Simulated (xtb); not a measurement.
xtb input (GFN2-xTB):

```bash
xtb mol.xyz --gfn 2 --sp --chrg 0 --uhf 2
```
mol.xyz:
```
16

C      2.79441687     0.82361117     0.11889464
C      1.64247629     0.35923602     0.58647393
Se     0.31743099    -0.50261675    -0.47748304
C     -1.26877630     0.03693766     0.59846090
C     -2.46492435    -0.75587317     0.09199237
C     -1.49420227     1.53894535     0.54263206
H      3.53938225     1.23048127     0.79171602
H      3.03931810     0.80584690    -0.93571699
H      1.41265377     0.39297859     1.64615366
H     -1.03090011    -0.27047452     1.61820852
H     -3.35207701    -0.50425646     0.67832325
H     -2.29872754    -1.83060396     0.16951844
H     -2.68028976    -0.51658364    -0.95177177
H     -0.62124737     2.09160744     0.88954375
H     -2.34378688     1.81374564     1.17570033
H     -1.71092064     1.85908592    -0.47797524
```

End of the output:

```
         :::::::::::::::::::::::::::::::::::::::::::::::::::::
         ::                     SUMMARY                     ::
         :::::::::::::::::::::::::::::::::::::::::::::::::::::
         :: total energy             -18.790712646726 Eh    ::
         :: gradient norm              0.134323267313 Eh/a0 ::
         :: HOMO-LUMO gap              0.600559885504 eV    ::
         ::.................................................::
         :: SCC energy               -19.049438448441 Eh    ::
         :: -> isotropic ES            0.003158482279 Eh    ::
         :: -> anisotropic ES          0.003399024578 Eh    ::
         :: -> anisotropic XC          0.012003495504 Eh    ::
         :: -> dispersion             -0.010794665886 Eh    ::
         :: repulsion energy           0.258725801715 Eh    ::
         :: add. restraining           0.000000000000 Eh    ::
         :: total charge               0.000000000000 e     ::
         :::::::::::::::::::::::::::::::::::::::::::::::::::::

           -------------------------------------------------
          |                Property Printout                |
           -------------------------------------------------

    * Orbital Energies and Occupations

         #    Occupation            Energy/Eh            Energy/eV
      -------------------------------------------------------------
         1        2.0000           -0.7511034             -20.4386
       ...           ...                  ...                  ...
         7        2.0000           -0.5160840             -14.0434
         8        2.0000           -0.5077559             -13.8167
         9        2.0000           -0.4935772             -13.4309
        10        2.0000           -0.4887241             -13.2989
        11        2.0000           -0.4727213             -12.8634
        12        2.0000           -0.4639016             -12.6234
        13        2.0000           -0.4528560             -12.3228
        14        2.0000           -0.4465295             -12.1507
        15        2.0000           -0.4333851             -11.7930
        16        2.0000           -0.4215454             -11.4708
        17        2.0000           -0.4137949             -11.2599
        18        1.0000           -0.3735687             -10.1653
        19        1.0000           -0.2207030              -6.0056 (HOMO)
        20        0.0000           -0.1986328              -5.4051 (LUMO)
        21                         -0.1521959              -4.1415
        22                          0.0198603               0.5404
        23                          0.0475374               1.2936
        24                          0.0755681               2.0563
        25                          0.0948599               2.5813
        26                          0.1152598               3.1364
        27                          0.1414153               3.8481
        28                          0.1629317               4.4336
        29                          0.1687287               4.5913
        30                          0.1870533               5.0900
       ...                                ...                  ...
        39                          0.7227384              19.6667
      -------------------------------------------------------------
                  HL-Gap            0.0220702 Eh            0.6006 eV
             Fermi-level           -0.3016748 Eh           -8.2090 eV

     #   Z          covCN         q      C6AA      α(0)
     1   6 C        2.871    -0.098    30.461     9.047
     2   6 C        2.879    -0.044    29.098     8.843
     3  34 Se       2.049    -0.016   236.248    26.783
     4   6 C        3.836    -0.017    20.848     6.496
     5   6 C        3.799    -0.100    22.419     6.742
     6   6 C        3.777    -0.095    22.340     6.734
     7   1 H        0.925     0.036     2.502     2.474
     8   1 H        0.925     0.040     2.450     2.448
     9   1 H        0.925     0.031     2.574     2.509
    10   1 H        0.925     0.033     2.545     2.495
    11   1 H        0.924     0.037     2.494     2.470
    12   1 H        0.924     0.040     2.455     2.450
    13   1 H        0.924     0.040     2.447     2.446
    14   1 H        0.925     0.040     2.452     2.449
    15   1 H        0.924     0.037     2.488     2.467
    16   1 H        0.924     0.037     2.486     2.466

 Mol. C6AA /au·bohr⁶  :       3129.903319
 Mol. C8AA /au·bohr⁸  :     100947.720046
 Mol. α(0) /au        :         89.316751

Wiberg/Mayer (AO) data.
largest (>0.10) Wiberg bond orders for each atom

 ---------------------------------------------------------------------------
     #   Z sym  total        # sym  WBO       # sym  WBO       # sym  WBO
 ---------------------------------------------------------------------------
     1   6 C    3.771 --     2 C    1.458     8 H    0.971     7 H    0.969
                             3 Se   0.302
     2   6 C    3.856 --     1 C    1.458     3 Se   1.328     9 H    0.950
     3  34 Se   2.614 --     2 C    1.328     4 C    0.825     1 C    0.302
     4   6 C    3.962 --     5 C    1.020     6 C    1.009    10 H    0.952
                             3 Se   0.825
     5   6 C    3.995 --     4 C    1.020    13 H    0.982    12 H    0.982
                            11 H    0.979
     6   6 C    3.996 --     4 C    1.009    16 H    0.983    14 H    0.980
                            15 H    0.975
     7   1 H    0.998 --     1 C    0.969
     8   1 H    0.998 --     1 C    0.971
     9   1 H    0.999 --     2 C    0.950
    10   1 H    0.999 --     4 C    0.952
    11   1 H    0.998 --     5 C    0.979
    12   1 H    0.998 --     5 C    0.982
    13   1 H    0.998 --     5 C    0.982
    14   1 H    0.998 --     6 C    0.980
    15   1 H    0.997 --     6 C    0.975
    16   1 H    0.999 --     6 C    0.983
 ---------------------------------------------------------------------------
Note: The following floating-point exceptions are signalling: IEEE_UNDERFLOW_FLAG IEEE_DENORMAL
normal termination of xtb

Topologies differ in total number of bonds
Writing topology from bond orders to xtbtopo.mol

molecular dipole:
                 x           y           z       tot (Debye)
 q only:       -0.338       0.053       0.092
   full:       -0.581       0.263       0.516       2.084
molecular quadrupole (traceless):
                xx          xy          yy          xz          yz          zz
 q only:        0.377       0.108      -0.220      -0.245       0.161      -0.157
  q+dip:        0.784       0.950      -1.847       0.464      -0.785       1.063
   full:        0.627       0.260      -1.081       0.506      -1.237       0.454

           -------------------------------------------------
          | TOTAL ENERGY              -18.790712646726 Eh   |
          | GRADIENT NORM               0.134323267313 Eh/α |
          | HOMO-LUMO GAP               0.600559885504 eV   |
           -------------------------------------------------

------------------------------------------------------------------------
------------------------------------------------------------------------
 total:
 SCF:
```
